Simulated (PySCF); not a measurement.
A mixed set of molecules. Level of theory: TDDFT PBE0/def2-SVPD, vertical, gas phase, core orbitals frozen in the response (PySCF). Geometries: GFN2-xTB; one conformer of each isolated species. Triplets are in the Tamm–Dancoff approximation. Ions are computed without counter-ions or solvent.

Task: Rank by computed S1–T1 gap, lowest first.
A. `FC[C@H]1C/C1=C/Cl`
B. `O=C1C=C(C(F)(F)F)C1`
C. `ClC1=CC[SiH2]C1`
D. `C1(F)C=CC[CH+]C=1`
E. `C#C[SiH2]P[SiH3]`
F. `ClC1C[C@H]([SiH3])C=1`

Result: B (0.46 eV), E (0.96 eV), D (1.68 eV), C (1.93 eV), F (2.18 eV), A (2.35 eV).

```csv
SMILES,S1−T1 (eV),S1 (eV),T1 (eV),S1 mainly,T1 mainly,f(S1)
O=C1C=C(C(F)(F)F)C1,0.46,3.70,3.24,H→L (97%),H→L (95%),0.000
C#C[SiH2]P[SiH3],0.96,5.76,4.80,H→L (62%),H→L (47%),0.076
FC1=C[CH+]CC=C1,1.68,4.49,2.81,H→L (98%),H→L (98%),0.109
ClC1=CC[SiH2]C1,1.93,6.12,4.19,H→L+1 (88%),H→L (94%),0.000
[SiH3][C@@H]1C=C(Cl)C1,2.18,6.25,4.07,H→L (88%),H→L (90%),0.202
FC[C@H]1C/C1=C/Cl,2.35,6.51,4.17,H→L (92%),H→L (92%),0.320
```

H and L stand for HOMO and LUMO. For `ClC1=CC[SiH2]C1` the leading configurations of S1 and T1 differ. Singlets come from full response and triplets from the Tamm–Dancoff approximation.

Run times: 6 timed runs behind this (TDDFT PBE0/def2-SVPD; inputs of 12 to 13 atoms) took 15 to 75 s of wall time each (median 29 s), on one thread of various Arm Neoverse and Intel Xeon processors (where recorded). Some hosts were shared with other jobs.
